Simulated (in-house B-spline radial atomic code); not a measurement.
The outermost shell (largest non-relativistic mean radius) with and without relativity; Dirac values are averaged over j. Computed with an all-electron radial atomic-structure program (B-spline basis): non-relativistic Hartree-Fock and Dirac-Hartree-Fock, averages of the configuration (point nuclei without relativity, finite nuclei with it).

```json
{"ion": "F3+", "configuration": "[He] 2s2 2p2", "outermost shell": "2s", "radius non-relativistic (bohr)": "0.87986", "radius Dirac (bohr)": "0.87874", "radius change (%)": "-0.12659", "level non-relativistic (eV)": "-102.207", "level Dirac (eV)": "-102.34", "spin-orbit splitting (eV)": "-"}
{"ion": "Mn3+", "configuration": "[Ar] 3d4", "outermost shell": "3d", "radius non-relativistic (bohr)": "1.029", "radius Dirac (bohr)": "1.033", "radius change (%)": "0.3872", "level non-relativistic (eV)": "-51.266", "level Dirac (eV)": "-50.968", "spin-orbit splitting (eV)": "0.13303"}
{"ion": "Ru3+", "configuration": "[Kr] 4d5", "outermost shell": "?", "radius non-relativistic (bohr)": "?", "radius Dirac (bohr)": "?", "radius change (%)": "?", "level non-relativistic (eV)": "?", "level Dirac (eV)": "?", "spin-orbit splitting (eV)": "?"}
{"ion": "Gd3+", "configuration": "[Xe] 4f7", "outermost shell": "?", "radius non-relativistic (bohr)": "?", "radius Dirac (bohr)": "?", "radius change (%)": "?", "level non-relativistic (eV)": "?", "level Dirac (eV)": "?", "spin-orbit splitting (eV)": "?"}
{"ion": "Bi3+", "configuration": "[Xe] 4f14 5d10 6s2", "outermost shell": "6s", "radius non-relativistic (bohr)": "2.2927", "radius Dirac (bohr)": "2.058", "radius change (%)": "-10.238", "level non-relativistic (eV)": "-37.986", "level Dirac (eV)": "-42.96", "spin-orbit splitting (eV)": "-"}
{"ion": "Cm3+", "configuration": "[Rn] 5f7", "outermost shell": "6p", "radius non-relativistic (bohr)": "1.7545", "radius Dirac (bohr)": "1.6438", "radius change (%)": "-6.3099", "level non-relativistic (eV)": "-52.406", "level Dirac (eV)": "-56.867", "spin-orbit splitting (eV)": "13.369"}
```

Fill in the row of Ru3+.

outermost shell: 4d; radius non-relativistic (bohr): 1.4221; radius Dirac (bohr): 1.4337; radius change (%): 0.81431; level non-relativistic (eV): -44.656; level Dirac (eV): -44.073; spin-orbit splitting (eV): 0.40289.

Fill in the row of Gd3+.

outermost shell: 5p; radius non-relativistic (bohr): 1.579; radius Dirac (bohr): 1.5397; radius change (%): -2.4938; level non-relativistic (eV): -56.864; level Dirac (eV): -58.28; spin-orbit splitting (eV): 4.7707.

Which member changes most?

Bismuth (Bi3+): its 6s shell contracts by 10.2 %.

Run times: 12 timed runs behind this took 0.03 to 2.3 s of wall time each (median 0.51 s), on one thread (processor not recorded).
